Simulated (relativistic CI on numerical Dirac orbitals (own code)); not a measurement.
Line list: Electric-dipole lines, Hs⁴⁴⁺

Computed by Dirac-Coulomb-Breit CI, KLI orbitals optimised for each configuration, a model potential for QED, unscaled Slater integrals (own radial code, finite nucleus).

CI space (outside the closed core [Kr] 4d10): 4f¹⁴5s²5p², 4f¹⁴5s5p³, 4f¹⁴5s²5p5d, 4f¹⁴5p⁴, 4f¹⁴5s²5d², 4f¹⁴5s²5p5f, 4f¹⁴5s5p²5d, 4f¹⁴5s²5p5g, 4f¹⁴5s²5f², 4f¹⁴5s5p²5f, 4f¹⁴5p²5d², 4f¹²5s²5p⁴, 4f¹⁴5s²5d5f, 4f¹⁴5s5p²5g, 4f¹⁴5p³5d, 4f¹⁴5s5p5d². Levels of other configurations are missing.

```
λ vac (nm)                  Lower                   Upper   A (s⁻¹)  E lower (Ry)  E upper (Ry)
    3.2285   4f¹⁴5s²5p5d ³F°2 [6]     4f¹⁴5s²5d² ³F2 [72]  4.76e+12       26.6516       54.8777
    3.2806   4f¹⁴5s5p²5d ³D2 [13]  4f¹⁴5s5p5d² ³D°2 [108]  8.21e+12       34.5577       62.3353
    3.2810     4f¹⁴5s5p³ ³D°1 [5]    4f¹⁴5s5p²5d ³F2 [49]  4.69e+12       23.6234       51.3977
    3.2852     4f¹⁴5s²5p² ³P0 [1]    4f¹⁴5s²5p5d ³D°1 [7]  6.91e+12        0.0000       27.7382
    3.2868     4f¹⁴5s²5p² ³P1 [2]   4f¹⁴5s²5p5d ³P°1 [25]  4.37e+12       15.1538       42.8785
    3.2988     4f¹⁴5s5p³ ³P°2 [4]    4f¹⁴5s5p²5d ³D2 [44]  5.11e+12       22.7132       50.3373
    3.3047     4f¹⁴5s²5p² ³P1 [2]   4f¹⁴5s²5p5d ³D°2 [22]  2.55e+12       15.1538       42.7286
    3.3083   4f¹⁴5s²5p5d ³F°3 [9]     4f¹⁴5s²5d² ¹G4 [75]  4.87e+12       29.9596       57.5045
    3.3088     4f¹⁴5s5p³ ³D°1 [5]    4f¹⁴5s5p²5d ³D1 [47]  6.21e+12       23.6234       51.1641
    3.3111   4f¹⁴5s5p²5d ³D3 [14]  4f¹⁴5s5p5d² ³F°4 [120]  5.45e+12       37.4313       64.9527
    3.3124     4f¹⁴5s5p³ ³P°2 [4]    4f¹⁴5s5p²5d ³D3 [42]  4.18e+12       22.7132       50.2238
    3.3147    4f¹⁴5s5p³ ³D°3 [17]   4f¹⁴5s5p²5d ³F4 [128]  3.77e+12       38.1387       65.6306
    3.3180     4f¹⁴5s²5p² ¹D2 [3]   4f¹⁴5s²5p5d ³F°3 [24]  4.49e+12       15.4074       42.8714
    3.3212   4f¹⁴5s5p²5d ³D3 [14]  4f¹⁴5s5p5d² ⁵D°3 [119]  5.44e+12       37.4313       64.8692
    3.3236   4f¹⁴5s5p²5d ³F2 [16]  4f¹⁴5s5p5d² ³G°3 [124]  5.20e+12       37.9040       65.3218
    3.3354     4f¹⁴5s²5p² ¹D2 [3]   4f¹⁴5s²5p5d ³D°2 [22]  3.31e+12       15.4074       42.7286
    3.3396   4f¹⁴5s²5p5f ³G3 [26]  4f¹⁴5s²5d5f ³H°4 [195]  5.55e+12       43.8742       71.1610
    3.3577   4f¹⁴5s²5p5d ³D°1 [7]     4f¹⁴5s²5d² ³F2 [72]  5.87e+12       27.7382       54.8777
    3.8224   4f¹⁴5s²5p5d ³F°2 [6]    4f¹⁴5s5p²5d ³G3 [46]  3.16e+12       26.6516       50.4916
    3.8516   4f¹⁴5s²5p5d ³D°1 [7]    4f¹⁴5s5p²5d ³F2 [49]  3.78e+12       27.7382       51.3977
    3.8536     4f¹⁴5s²5p² ¹D2 [3]     4f¹⁴5s5p³ ¹D°2 [20]  3.47e+12       15.4074       39.0543
    3.9202   4f¹⁴5s²5p5d ³P°2 [8]    4f¹⁴5s5p²5d ³D3 [62]  2.83e+12       29.9196       53.1649
    5.2911   4f¹⁴5s²5p5d ³F°2 [6]    4f¹⁴5s²5p5f ³G3 [26]  1.09e+12       26.6516       43.8742
    5.9253  4f¹⁴5s²5p5d ³D°3 [32]   4f¹⁴5s²5p5f ¹G4 [100]  2.23e+12       45.9439       61.3232
    6.0053    4f¹⁴5s²5p² ³P2 [10]   4f¹⁴5s²5p5d ³D°3 [32]  1.69e+12       30.7694       45.9439
    6.0840   4f¹⁴5s²5p5d ³P°2 [8]    4f¹⁴5s²5p5f ³D3 [30]  8.93e+11       29.9196       44.8977
    6.1028   4f¹⁴5s²5p5d ³F°3 [9]    4f¹⁴5s²5p5f ³G4 [29]  7.98e+11       29.9596       44.8915
    6.1715     4f¹⁴5s²5p² ³P1 [2]    4f¹⁴5s²5p5d ³P°2 [8]  8.12e+11       15.1538       29.9196
    6.1915     4f¹⁴5s5p³ ³P°2 [4]    4f¹⁴5s5p²5d ³D3 [14]  6.95e+11       22.7132       37.4313
    6.2620     4f¹⁴5s²5p² ¹D2 [3]    4f¹⁴5s²5p5d ³F°3 [9]  7.13e+11       15.4074       29.9596
```

Terms are leading LS components. Brackets give the number of a level in order of energy, since labels repeat. The list gives strong lines, with weight on those to low levels, without lines whose two gauges differ by over a factor of 2.5, among the lowest 200 of 684 levels, so that lines to higher ones, which can be the strongest, are missing. Levels whose partners in the same complex of configurations lie outside the list can be far off, and so can their lines. Rates are taken at the computed energies, electric ones in the length gauge.

At this charge energies of transitions that change n are usually good to better than 1 %, and those within a shell (Δn = 0) to a few per cent.

Q: From the table, what is the radiative lifetime of 4f¹⁴5s²5d² ³F2?

A: The listed rates from this level add up to about 1.06e+13 s⁻¹, 99 % of its decay; with all channels τ = 9.33e-14 s.

LS names give the leading component of a level, which can be under half, so a name can repeat, a term be missing and a line seem to break the LS rules.

The calculation behind this took 0.95 s of wall time on one thread (processor not recorded).
